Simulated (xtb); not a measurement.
xtb input (GFN2-xTB):

```bash
xtb mol.xyz --gfn 2 --ohess tight --chrg 0 --uhf 2
```
mol.xyz:
```
5

Sn    -0.01772250    -0.00770747    -0.00045901
H     -1.05278653     1.13162105    -0.52466200
H      0.25024822    -1.05344033    -1.23584799
H     -0.61382450    -0.73694413     1.31863170
H      1.43970736     0.75332724     0.35531539
```

Output:

```
-----------------------------------------------------------
     |                   =====================                   |
     |                           x T B                           |
     |                   =====================                   |
     |                         S. Grimme                         |
     |          Mulliken Center for Theoretical Chemistry        |
     |                    University of Bonn                     |
      -----------------------------------------------------------

   xtb is free software: you can redistribute it and/or modify it under
   the terms of the GNU Lesser General Public License as published by
   the Free Software Foundation, either version 3 of the License, or
   (at your option) any later version.

   xtb is distributed in the hope that it will be useful,
   but WITHOUT ANY WARRANTY; without even the implied warranty of
   MERCHANTABILITY or FITNESS FOR A PARTICULAR PURPOSE.  See the
   GNU Lesser General Public License for more details.

   Cite this work as:
   * C. Bannwarth, E. Caldeweyher, S. Ehlert, A. Hansen, P. Pracht,
     J. Seibert, S. Spicher, S. Grimme, WIREs Comput. Mol. Sci., 2020, 11,
     e01493. DOI: 10.1002/wcms.1493

   for GFN2-xTB:
   * C. Bannwarth, S. Ehlert and S. Grimme., J. Chem. Theory Comput., 2019,
     15, 1652-1671. DOI: 10.1021/acs.jctc.8b01176
   for GFN1-xTB:
   * S. Grimme, C. Bannwarth, P. Shushkov, J. Chem. Theory Comput., 2017,
     13, 1989-2009. DOI: 10.1021/acs.jctc.7b00118
   for GFN0-xTB:
   * P. Pracht, E. Caldeweyher, S. Ehlert, S. Grimme, ChemRxiv, 2019, preprint.
     DOI: 10.26434/chemrxiv.8326202.v1
   for GFN-FF:
   * S. Spicher and S. Grimme, Angew. Chem. Int. Ed., 2020, 59, 15665-15673.
     DOI: 10.1002/anie.202004239

   for ALPB and GBSA implicit solvation:
   * S. Ehlert, M. Stahn, S. Spicher, S. Grimme, J. Chem. Theory Comput.,
     2021, 17, 4250-4261. DOI: 10.1021/acs.jctc.1c00471

   for ddCOSMO and CPCM-X implicit solvation:
   * M. Stahn, S. Ehlert, S. Grimme, J. Phys. Chem. A,
     2023, XX, XXXX-XXXX. DOI: 10.1021/acs.jpca.3c04382

   for DFT-D4:
   * E. Caldeweyher, C. Bannwarth and S. Grimme, J. Chem. Phys., 2017,
     147, 034112. DOI: 10.1063/1.4993215
   * E. Caldeweyher, S. Ehlert, A. Hansen, H. Neugebauer, S. Spicher,
     C. Bannwarth and S. Grimme, J. Chem. Phys., 2019, 150, 154122.
     DOI: 10.1063/1.5090222
   * E. Caldeweyher, J.-M. Mewes, S. Ehlert and S. Grimme, Phys. Chem. Chem. Phys.
     2020, 22, 8499-8512. DOI: 10.1039/D0CP00502A

   for sTDA-xTB:
   * S. Grimme and C. Bannwarth, J. Chem. Phys., 2016, 145, 054103.
     DOI: 10.1063/1.4959605

   in the mass-spec context:
   * V. Asgeirsson, C. Bauer and S. Grimme, Chem. Sci., 2017, 8, 4879.
[...]
 ---------------------------------------------------------------------------

Topologies differ in total number of bonds
Writing topology from bond orders to xtbtopo.mol

molecular dipole:
                 x           y           z       tot (Debye)
 q only:       -0.126      -0.002      -0.247
   full:       -0.002       0.006      -0.019       0.051
molecular quadrupole (traceless):
                xx          xy          yy          xz          yz          zz
 q only:       -1.320      -1.577       3.811      -0.793       0.683      -2.492
  q+dip:       -0.977      -1.121       2.640      -0.432       0.508      -1.663
   full:       -2.933      -3.642       9.070      -2.185       1.589      -6.137

           -------------------------------------------------
          |                Geometry Summary                 |
           -------------------------------------------------

      molecular mass/u    :      122.7418756
   center of mass at/Å    :        0.1289791       0.0243552       0.2224710
  moments of inertia/u·Å² :        0.7567084E+01   0.1249784E+02   0.2006456E+02
rotational constants/cm⁻¹ :        0.2227758E+01   0.1348844E+01   0.8401697E+00

           -------------------------------------------------
          |               Frequency Printout                |
           -------------------------------------------------
 projected vibrational frequencies (cm⁻¹)
eigval :       -0.00    -0.00    -0.00     0.00     0.00     0.00
eigval :      125.02   142.05   169.27   259.28   712.96   765.15
eigval :      858.29   952.49  1066.30
 reduced masses (amu)
   1:  6.71   2: 49.59   3:112.12   4:113.63   5: 56.79   6:  8.96   7:  1.01   8:  2.93
   9:  4.72  10:  1.98  11:  1.89  12:  2.28  13:  2.91  14:  1.11  15:  1.59
 IR intensities (km·mol⁻¹)
   1:  0.01   2:  0.00   3:  0.00   4:  0.00   5:  0.00   6:  0.00   7:  0.01   8:136.16
   9:272.77  10:139.04  11:255.79  12:  8.12  13:115.23  14: 33.53  15:179.76
 Raman intensities (Ä⁴*amu⁻¹)
   1:  0.00   2:  0.00   3:  0.00   4:  0.00   5:  0.00   6:  0.00   7:  0.00   8:  0.00
   9:  0.00  10:  0.00  11:  0.00  12:  0.00  13:  0.00  14:  0.00  15:  0.00
 output can be read by thermo (or use thermo option).
 writing <g98.out> molden fake output.
 recommended (thermochemical) frequency scaling factor: 1.0
           -------------------------------------------------
          |             Thermodynamic Functions             |
           -------------------------------------------------

c2v symmetry found (for desy threshold:  0.10E+00) used in thermo

          ...................................................
          :                      SETUP                      :
          :.................................................:
          :  # frequencies                           9      :
          :  # imaginary freq.                       0      :
          :  linear?                             false      :
          :  only rotor calc.                    false      :
          :  symmetry                              c2v      :
          :  rotational number                       2      :
          :  scaling factor                  1.0000000      :
          :  rotor cutoff                   50.0000000 cm⁻¹ :
          :  imag. cutoff                  -20.0000000 cm⁻¹ :
          :.................................................:

    mode    ω/cm⁻¹     T·S(HO)/kcal·mol⁻¹    T·S(FR)/kcal·mol⁻¹   T·S(vib)
   ------------------------------------------------------------------------
       1    125.02    -0.90077 ( 97.51%)    -0.78208 (  2.49%)    -0.89781
       2    142.05    -0.82771 ( 98.49%)    -0.74462 (  1.51%)    -0.82645
       3    169.27    -0.72854 ( 99.24%)    -0.69309 (  0.76%)    -0.72827
       4    259.28    -0.49691 ( 99.86%)    -0.56754 (  0.14%)    -0.49700
   ------------------------------------------------------------------------
Note: The following floating-point exceptions are signalling: IEEE_UNDERFLOW_FLAG IEEE_DENORMAL
normal termination of xtb

   temp. (K)  partition function   enthalpy   heat capacity  entropy
                                   cal/mol     cal/K/mol   cal/K/mol   J/K/mol
 298.15  VIB   12.2                 1732.999     10.238     10.771
         ROT  0.166E+04              888.752      2.981     17.720
         INT  0.203E+05             2621.751     13.219     28.492
         TR   0.132E+28             1481.254      4.968     40.311
         TOT                        4103.0049    18.1872    68.8020   287.8676

       T/K    H(0)-H(T)+PV         H(T)/Eh          T*S/Eh         G(T)/Eh
   ------------------------------------------------------------------------
    298.15    0.653855E-02    0.180452E-01    0.326901E-01   -0.146449E-01
   ------------------------------------------------------------------------

         :::::::::::::::::::::::::::::::::::::::::::::::::::::
         ::                  THERMODYNAMIC                  ::
         :::::::::::::::::::::::::::::::::::::::::::::::::::::
         :: total free energy          -4.010283376118 Eh   ::
         ::.................................................::
         :: total energy               -3.995638472081 Eh   ::
         :: zero point energy           0.011506598693 Eh   ::
         :: G(RRHO) w/o ZPVE           -0.026151502731 Eh   ::
         :: G(RRHO) contrib.           -0.014644904038 Eh   ::
         :::::::::::::::::::::::::::::::::::::::::::::::::::::

optimized geometry written to: xtbopt.xyz

           -------------------------------------------------
          | TOTAL ENERGY               -3.995638472081 Eh   |
          | TOTAL ENTHALPY             -3.977593318927 Eh   |
          | TOTAL FREE ENERGY          -4.010283376118 Eh   |
          | GRADIENT NORM               0.000058689987 Eh/α |
          | HOMO-LUMO GAP               3.462423957299 eV   |
           -------------------------------------------------

------------------------------------------------------------------------
------------------------------------------------------------------------
 total:
 SCF:
 ANC optimizer:
 analytical hessian:
```
